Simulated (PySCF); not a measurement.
The PySCF input:
```python
from pyscf import gto, scf, dft, solvent

mol = gto.Mole()
mol.atom = '''
    C     0.000000    0.198748   -0.787253
    Si    0.000000    0.198748    1.092916
    H     0.000000   -0.821014   -1.179150
    H    -0.883140    0.708629   -1.179150
    H     0.883140    0.708629   -1.179150
    H    -1.204844   -0.496869    1.615895
    H     1.204844   -0.496869    1.615895
'''
mol.basis = 'cc-pvdz'
mol.charge = -1
mol.spin = 0
mol.verbose = 4
mol.build()

mf = dft.RKS(mol)
mf.xc = 'pbe'
mf = mf.PCM()
mf.with_solvent.method = 'IEF-PCM'
mf.with_solvent.eps = 2.3741
mf.kernel()
mf.analyze()
```

Question: Predict the nuclear repulsion energy from PySCF with PBE/cc-pVDZ, IEF-PCM(toluene).

Answer: 55.6379 Eh

Question: What is the computed total energy (PBE/cc-pVDZ, IEF-PCM(toluene))?

Answer: -660.783288 Ry

Question: What number of basis functions does PBE/cc-pVDZ, IEF-PCM(toluene) give?

Answer: 57

Question: What is the computed HOMO-LUMO gap (PBE/cc-pVDZ, IEF-PCM(toluene))?

Answer: 3.31 eV. The LUMO lies above zero, so it is unbound and its energy is set largely by the basis. cc-pVDZ has no diffuse functions, which an anion needs; adding them would lower the LUMO and change the gap.

Question: Predict the HOMO energy from PBE/cc-pVDZ, IEF-PCM(toluene).

Answer: -0.07 eV (for this anion, it too would shift with diffuse functions)
